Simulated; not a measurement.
Born–Oppenheimer molecular dynamics of C4H12FGa (18 atoms, charge 0, multiplicity 1). It starts at the highest image of a converged band. Of that band: A structure lower than the last end lies on the path between it and the top, so the climb from that side starts below the end, which may itself be a saddle point or a shallow side well. Neighbouring images differ by up to 1.3 eV, so the band resolves the path poorly. A vibrational analysis at the climbing image gives one clearly imaginary mode, 574i cm⁻¹: a first-order saddle point.

Theory: RKS PBE/def2-SVP.

| Item | Value |
| --- | --- |
| ensemble | NVE (velocity Verlet) |
| time step | 0.5 fs |
| steps asked | 200 |
| starting velocities drawn for | 300 K |
| seed | 5553 |

First frame:

```xyz
18
Properties=species:S:1:pos:R:3
Ga -0.039 -0.189 -0.123
C -0.174 0.386 1.961
H -1.244 0.565 2.182
H 0.293 -0.001 2.896
H 0.333 1.364 1.812
C 1.720 0.245 -0.935
H 1.879 -0.495 -1.750
H 1.623 1.229 -1.446
C 2.902 0.244 0.041
H 3.865 0.466 -0.467
H 2.779 1.003 0.842
H 3.016 -0.738 0.544
C -1.850 -0.315 -0.902
H -2.488 -0.975 -0.281
H -2.321 0.689 -0.932
H -1.827 -0.712 -1.936
F 0.317 -1.959 0.979
H 0.147 -1.035 1.581
```

(1) How far do the bonds stretch over the last three quarters of this one trajectory? (Pairs bonded in most of those frames.)

Results:

(1) 
| bond | mean (Å) | spread (Å) | shortest | longest |
| --- | --- | --- | --- | --- |
| Ga1–C6 | 1.988 | 0.022 | 1.96 | 2.05 |
| Ga1–C13 | 1.985 | 0.031 | 1.95 | 2.04 |
| Ga1–F17 | 1.886 | 0.130 | 1.66 | 2.06 |
| C2–H3 | 1.107 | 0.005 | 1.10 | 1.12 |
| C2–H4 | 1.110 | 0.016 | 1.08 | 1.14 |
| C2–H5 | 1.117 | 0.018 | 1.08 | 1.14 |
| C2–H18 | 1.133 | 0.062 | 1.07 | 1.35 |
| C6–H7 | 1.116 | 0.008 | 1.10 | 1.13 |
| C6–H8 | 1.112 | 0.008 | 1.10 | 1.12 |
| C6–C9 | 1.531 | 0.014 | 1.51 | 1.55 |
| C9–H10 | 1.112 | 0.008 | 1.10 | 1.12 |
| C9–H11 | 1.110 | 0.008 | 1.10 | 1.12 |
| C9–H12 | 1.110 | 0.008 | 1.10 | 1.12 |
| C13–H14 | 1.111 | 0.024 | 1.07 | 1.15 |
| C13–H15 | 1.110 | 0.022 | 1.07 | 1.15 |
| C13–H16 | 1.112 | 0.016 | 1.09 | 1.14 |

Pairs bonded in part of these frames only: Ga1–C2 29 %, Ga1–H18 13 %.

Mean temperature of the second half: 686 K. The conserved energy stayed within 0.12 meV per atom of its start (net change 0.086 meV per atom), so the integration is sound. The kinetic energy rose, since the run started high on the potential surface and went downhill. It ends in pieces (C3H8FGa + CH4), so much of that is their flight and rotation, not heat. A run of 0.1 ps of so small a system gives no equilibrium averages. The orbitals stay closed-shell, which can raise the energy where a bond breaks towards radicals; this wasn't checked here.

Time of the run: 7.7 min on 4 threads of Arm Neoverse V2, with other jobs on the host, peak memory 0.24 GiB.
